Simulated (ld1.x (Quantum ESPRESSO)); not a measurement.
# Pseudopotential generation for titanium: ultrasoft, PBEsol, fully relativistic.

- Element: titanium (Ti)
- Generator: ld1.x (Quantum ESPRESSO) 7.5
- Type: ultrasoft
- Functional: PBEsol
- Relativity: fully relativistic
- Frozen core: [Ar]
- Valence charge: 4
- Reference configuration: 3d1 4s0 4p0 (charge +3)
- Partial waves: 4s (bound, empty): rcut 1.80, rcutus 2.45 bohr; 4s channel at 1 Ry: rcut 1.80, rcutus 2.45 bohr; 4p (bound, empty): rcut 2.80, rcutus 3.15 bohr; 4p channel at -1.1 Ry: rcut 2.80, rcutus 3.15 bohr; 3d (bound): rcut 1.55, rcutus 1.95 bohr; 3d channel at -1.8 Ry: rcut 1.55, rcutus 1.95 bohr
- Local potential: all-electron potential smoothed inside 2.75 bohr (lloc = -1)
- Core correction: Bessel-smoothed model core, default radius (core density twice the valence density)
- Augmentation charge: PSQ, radius 1.70 bohr

Open shells are filled in proportion to 2j + 1 (rel_dist='average').

All-electron outer shells of the reference configuration (PBEsol, scalar-relativistic, ld1.x):

| shell | level (eV) | outermost node (bohr) | outermost maximum (bohr) |
| --- | --- | --- | --- |
| 3p | -70.81 | 0.37 | 0.89 |
| 3d | -34.64 | – | 0.92 |
| 4s | -26.17 | 1.20 | 2.39 |
| 4p | -20.65 | 1.29 | 2.71 |

(1) Estimate the cutoffs (Ry, on a coarse ladder) from which the occupation-weighted sum of valence levels, in a spherical-Bessel basis at the reference potential, stays within 10 and 1 mRy of its value at 400 Ry.

(2) Does the potential have ghost states?

(3) Is the overlap operator S = 1 + Σ q|β⟩⟨β| positive definite (Bessel basis up to 400 Ry)?

## Answers

(1) 25 Ry and 30 Ry.

(2) No extra level below or beside the all-electron valence levels (s, p1/2, p3/2, d3/2, d5/2, f tested).

(3) Yes: its lowest eigenvalue is 0.60 (p3/2 channel).

Test run stopped at test 1 of 7 (negative rho).

Run time: the calculation behind this took 1.3 s of wall time on one thread (processor not recorded).
